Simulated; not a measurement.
Born–Oppenheimer molecular dynamics of ClGaH5Si (8 atoms, charge 0, multiplicity 2). It starts at the highest image of a converged band. Of that band: A vibrational analysis at the climbing image gives 2 clearly imaginary modes (371i, 326i cm⁻¹): a point of higher order, so a lower path passes nearby.

Theory: UKS PBE0/def2-SVP.

```
ensemble                      : NVE (velocity Verlet)
time step                     : 0.5 fs
steps asked                   : 200
starting velocities drawn for : 100 K
seed                          : 8172
```

Frames 5 fs apart, positions in Å, forces in eV/Å.

Velocities at 10 fs (Å/ps):

```
Ga -0.20 0.45 -1.37
Cl 1.55 -1.38 -0.02
H -8.73 -11.00 0.00
H -3.08 6.29 -1.57
Si -0.82 0.41 3.22
H 4.37 2.68 3.72
H -4.01 8.83 2.37
H -6.49 -0.88 1.05
```

```xyz
8
Properties=species:S:1:pos:R:3:forces:R:3 time_fs=10 energy_less_start_eV=0.023 T=70
Ga -0.004 0.003 0.018 -0.12 -0.02 -0.02
Cl 0.016 -0.016 2.514 -0.02 0.04 -0.02
H 1.351 -0.111 -0.785 0.12 -0.01 0.06
H -1.391 0.062 -0.760 0.01 0.00 0.13
Si -0.009 0.008 4.920 -0.02 0.12 -0.10
H -0.675 -1.211 5.429 -0.27 -0.16 0.00
H 1.381 -0.032 5.422 0.28 0.13 0.00
H -0.705 1.256 5.366 0.03 -0.10 -0.05
8
Properties=species:S:1:pos:R:3:forces:R:3 time_fs=15 energy_less_start_eV=0.017 T=78
Ga -0.006 0.006 0.011 -0.27 -0.01 0.15
Cl 0.023 -0.022 2.514 -0.03 0.06 -0.09
H 1.334 -0.169 -0.785 0.24 -0.03 -0.02
H -1.401 0.094 -0.750 0.04 0.00 0.14
Si -0.013 0.010 4.935 0.14 -0.12 -0.05
H -0.684 -1.219 5.449 -0.08 0.01 -0.05
H 1.395 0.025 5.435 -0.01 0.06 -0.06
H -0.735 1.240 5.365 -0.03 0.01 -0.02
8
Properties=species:S:1:pos:R:3:forces:R:3 time_fs=20 energy_less_start_eV=0.019 T=76
Ga -0.008 0.008 0.005 0.29 -0.08 0.22
Cl 0.031 -0.029 2.513 -0.03 0.08 -0.18
H 1.363 -0.230 -0.784 -0.17 0.03 0.14
H -1.407 0.127 -0.708 -0.11 0.01 0.00
Si -0.016 0.012 4.950 0.14 -0.24 -0.03
H -0.713 -1.224 5.457 0.17 0.20 -0.08
H 1.408 0.096 5.434 -0.26 -0.06 -0.07
H -0.771 1.227 5.359 -0.03 0.06 -0.01
8
Properties=species:S:1:pos:R:3:forces:R:3 time_fs=25 energy_less_start_eV=0.028 T=64
Ga -0.009 0.010 -0.001 0.16 -0.08 0.43
Cl 0.038 -0.034 2.511 -0.03 0.10 -0.29
H 1.361 -0.285 -0.755 -0.15 0.03 0.05
H -1.433 0.163 -0.665 0.00 0.00 -0.03
Si -0.018 0.013 4.965 -0.31 0.39 -0.38
H -0.710 -1.198 5.452 0.01 -0.27 0.13
H 1.378 0.153 5.423 0.24 -0.09 0.15
H -0.812 1.223 5.350 0.08 -0.08 -0.06
8
Properties=species:S:1:pos:R:3:forces:R:3 time_fs=30 energy_less_start_eV=0.033 T=58
Ga -0.010 0.011 -0.004 -0.34 0.01 0.75
Cl 0.045 -0.040 2.507 -0.03 0.12 -0.45
H 1.331 -0.335 -0.718 0.19 -0.05 -0.19
H -1.457 0.199 -0.628 0.16 -0.02 -0.01
Si -0.023 0.015 4.976 -0.07 0.04 -0.27
H -0.698 -1.219 5.471 0.13 -0.04 0.07
H 1.384 0.188 5.441 -0.04 -0.11 0.08
H -0.839 1.208 5.329 -0.01 0.06 0.01
8
Properties=species:S:1:pos:R:3:forces:R:3 time_fs=35 energy_less_start_eV=0.030 T=62
Ga -0.012 0.013 -0.006 0.07 -0.10 0.83
Cl 0.052 -0.044 2.500 -0.01 0.14 -0.58
H 1.333 -0.394 -0.717 -0.05 0.02 -0.08
H -1.450 0.230 -0.596 -0.01 0.01 -0.11
Si -0.028 0.019 4.986 0.13 -0.28 -0.05
H -0.657 -1.248 5.507 0.15 0.24 -0.04
H 1.384 0.198 5.478 -0.25 -0.05 -0.02
H -0.867 1.203 5.311 -0.02 0.04 0.05
8
Properties=species:S:1:pos:R:3:forces:R:3 time_fs=40 energy_less_start_eV=0.026 T=66
Ga -0.014 0.014 -0.004 0.34 -0.23 0.78
Cl 0.059 -0.047 2.489 -0.01 0.15 -0.70
H 1.325 -0.450 -0.735 -0.25 0.11 0.06
H -1.444 0.264 -0.588 -0.07 0.04 -0.11
Si -0.032 0.020 4.995 -0.13 0.12 -0.19
H -0.589 -1.238 5.540 -0.19 -0.17 0.08
H 1.341 0.198 5.513 0.25 0.12 0.07
H -0.897 1.204 5.302 0.07 -0.12 0.02
8
Properties=species:S:1:pos:R:3:forces:R:3 time_fs=45 energy_less_start_eV=0.008 T=89
Ga -0.014 0.015 0.000 -0.23 -0.13 0.85
Cl 0.066 -0.050 2.473 -0.01 0.15 -0.89
H 1.268 -0.484 -0.745 0.10 0.01 -0.06
H -1.448 0.305 -0.604 0.15 0.02 0.04
Si -0.037 0.022 5.002 0.23 -0.25 0.14
H -0.556 -1.253 5.585 -0.15 0.04 -0.05
H 1.337 0.222 5.559 -0.02 0.12 -0.08
H -0.916 1.184 5.300 -0.07 0.04 0.05
8
Properties=species:S:1:pos:R:3:forces:R:3 time_fs=50 energy_less_start_eV=-0.021 T=127
Ga -0.016 0.015 0.007 -0.23 -0.16 0.90
Cl 0.073 -0.051 2.451 0.00 0.14 -1.14
H 1.230 -0.514 -0.767 0.20 -0.01 -0.03
H -1.424 0.352 -0.613 0.05 0.07 0.08
Si -0.041 0.022 5.011 0.25 -0.31 0.49
H -0.560 -1.259 5.620 -0.02 0.23 -0.15
H 1.332 0.273 5.588 -0.21 0.04 -0.16
H -0.947 1.168 5.308 -0.03 0.01 0.01
8
Properties=species:S:1:pos:R:3:forces:R:3 time_fs=55 energy_less_start_eV=-0.074 T=195
Ga -0.018 0.014 0.017 0.27 -0.34 0.78
Cl 0.079 -0.051 2.421 0.00 0.10 -1.37
H 1.230 -0.542 -0.791 -0.11 0.13 0.22
H -1.390 0.416 -0.605 -0.14 0.12 0.03
Si -0.042 0.020 5.023 -0.27 0.28 0.29
H -0.572 -1.226 5.628 -0.07 -0.23 0.07
H 1.292 0.336 5.585 0.24 0.03 0.06
H -0.984 1.152 5.318 0.08 -0.09 -0.07
8
Properties=species:S:1:pos:R:3:forces:R:3 time_fs=60 energy_less_start_eV=-0.160 T=306
Ga -0.019 0.013 0.030 -0.05 -0.14 0.76
Cl 0.086 -0.051 2.382 -0.01 0.06 -1.55
H 1.214 -0.543 -0.771 0.02 0.05 0.14
H -1.379 0.506 -0.587 0.07 0.03 0.13
Si -0.045 0.019 5.038 -0.07 0.06 0.50
H -0.594 -1.233 5.646 0.12 -0.05 0.03
H 1.292 0.402 5.591 -0.01 -0.12 0.03
H -1.009 1.121 5.313 -0.06 0.11 -0.04
8
Properties=species:S:1:pos:R:3:forces:R:3 time_fs=65 energy_less_start_eV=-0.262 T=438
Ga -0.021 0.011 0.045 -0.34 0.16 0.76
Cl 0.093 -0.051 2.333 -0.02 0.01 -1.45
H 1.204 -0.535 -0.722 0.25 -0.11 -0.07
H -1.356 0.603 -0.540 0.12 -0.06 0.11
Si -0.050 0.019 5.058 -0.05 -0.04 0.70
H -0.589 -1.251 5.672 0.23 0.18 -0.02
H 1.292 0.443 5.604 -0.21 -0.18 0.01
H -1.044 1.109 5.298 0.01 0.04 -0.03
```

Of the whole run (100 fs, mean temperature of the second half 403 K): The conserved energy stayed within 0.014 meV per atom of its start (net change 0 meV per atom), so the integration is sound. The kinetic energy rose, since the run started high on the potential surface and went downhill. It ends in pieces (ClGaH2 + H3Si), so much of that is their flight and rotation, not heat. A run of 0.1 ps of so small a system gives no equilibrium averages.

The run took 4.8 min on 4 threads of Intel(R) Xeon(R) CPU @ 2.60GHz (Ice Lake), with other jobs on the host, peak memory 0.31 GiB.
